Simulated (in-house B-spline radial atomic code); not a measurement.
Stripping radium of all its electrons. The total binding energy is the sum of the 88 successive ionisation energies. Configuration: [Rn] 7s2. Computed with a B-spline radial code for spherical atoms: Dirac-Hartree-Fock, average of configuration, Fermi nucleus of rms radius 5.7211 fm.

Dirac-Coulomb total energy: -25027.9055 hartree. First-order corrections (hartree): Breit 31.15, self-energy 28.03, vacuum polarisation -6.213, recoil 0.0353.

Problem. What total binding energy follows, and how does it compare with the sum of NIST's ionisation energies?

Solution. 679602 eV from the corrected total, against 679733 ± 590 eV from NIST's table (measured, semi-empirical and theoretical entries, uncertainties added in quadrature). The difference, +131 eV, is within about twice the table's uncertainty, so it can't show the correlation energy.

Problem. What share of the binding belongs to the last two electrons?

Solution. 35 % by NIST's values (235783.0 eV).

A run of the calculation behind this took 3.2 s on one thread (processor not recorded).
